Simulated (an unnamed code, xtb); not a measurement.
One start, two levels: C2H8Si3, drawn as C[Si@@H]1C=[Si]1[SiH3].

```xyz
13

Si     0.1732     0.8343    -0.1477
C     -0.3316     0.8951     1.5819
Si     0.6196    -0.6307     1.0689
C     -0.4851    -2.1282     0.9121
Si     0.2383     1.7496    -2.1829
H     -0.8376     1.4358     2.3739
H      1.9742    -0.7236     1.6327
H     -0.0191    -2.8576     0.2184
H     -1.4775    -1.8264     0.5180
H     -0.6125    -2.5965     1.9095
H      0.9616     0.8536    -3.0974
H     -1.1335     1.9493    -2.6730
H      0.9300     3.0454    -2.1144
```
Charge 0, spin multiplicity 1.

With GFN2-xTB in xtb 6.7.1 the first stationary point (minimum) lies 282.8 kJ/mol below the start; it rearranges (lost Si1–Si3); point group Cs.

Problem. What does PBE0/def2-TZVP, restricted (unnamed code) give from the same start?

Solution. A different structure: the first stationary point (minimum) lies 126.1 kJ/mol below the start; the intended bonds are there; point group C1.
Distances (Å): Si1–C2 1.726, Si1–Si3 2.225, Si1–Si5 2.343, C2–Si3 1.841, C2–H6 1.083, Si3–C4 1.869, Si3–H7 1.492, C4–H8 1.093, C4–H9 1.091, C4–H10 1.095, Si5–H11 1.486, Si5–H12 1.486, Si5–H13 1.485; angles (°): C2–Si1–Si3 53.8, C2–Si1–Si5 133.3, Si3–Si1–Si5 172.9, Si1–C2–Si3 77.1, Si1–C2–H6 144.6, Si3–C2–H6 138.3, Si1–Si3–C2 49.1, Si1–Si3–C4 125.4, Si1–Si3–H7 120.8, C2–Si3–C4 122.7, C2–Si3–H7 119.8, C4–Si3–H7 108.2, Si3–C4–H8 110.6, Si3–C4–H9 111.3 (the first ones only). PBE0: Another start of this set ends 105.3 kJ/mol lower at this level (C[Si]1=[SiH][SiH2]C1; Cs). Bonds are judged by distance (1.2 times the sum of covalent radii, 1.32 for bridging hydrogen, 1.5 where pieces are held stiffly; atoms across a flat four-ring of two O, N, S or halogen bridges, and doubly bridged s-block atoms, are not joined).
